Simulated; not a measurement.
Reaction (redistribution): `[OH][GeH2][CH2][SiH3]` + `BC#C` → `[BH2][GeH2][OH]` + `C#CC[SiH3]`

Gas-phase electronic energies from the program, PBE0-D4/def2-TZVP geometries. CBS: MP2 limit from def2 TZ/QZ plus the TZ coupled-cluster correction, frozen cores. DFT in def2-TZVPP. For Ge outer-core shells are correlated without core-valence functions, which leaves a few kJ/mol of doubt a bond. Scalar relativity is left out up to krypton. One conformer a species, not always the lowest.

Is it downhill or uphill in electronic energy at CCSD(T)/CBS, and by how much? (Best estimate.)

Computed: Uphill: ΔE = +89.7 kJ/mol.

What do these levels give: PBE0-D4, ωB97M-V, r2SCAN, PBE0, HF/CBS(def2), CCSD/CBS(def2)? (An estimate is asked.)

Computed: PBE0-D4 83.5, ωB97M-V 89.1, r2SCAN 90.4, PBE0 81.6, HF/CBS(def2) 84.1, CCSD/CBS(def2) 86.9 kJ/mol.

Largest T1 diagnostic among the species: 0.014.

In def2-TZVPP, CCSD(T) changes the Hartree–Fock value by +6.6 kJ/mol (the triples alone add +2.8 kJ/mol) and MP2 changes it by +10.6 kJ/mol. The D4 term adds +3.5 kJ/mol with B3LYP and +2.0 kJ/mol with PBE0; it sums over pairs of atoms, weighted by their polarisabilities, and B3LYP, whose exchange is more repulsive, gets the larger term.

B3LYP here is the variant with VWN-RPA as its local correlation; programs differ in this.

Wall-clock times of runs on species here (6 to 12 atoms): PBE0-D4/def2-TZVPP single point (4 runs), 1.4 to 2.9 s each on 2 to 4 threads; PBE0-D4/def2-TZVP vibrational analysis (2 runs), 89 s to 1.9 min each on 2 threads. They ran on various AMD EPYC and Arm Neoverse processors (where recorded). Some hosts were shared with other jobs. The program was a development build.
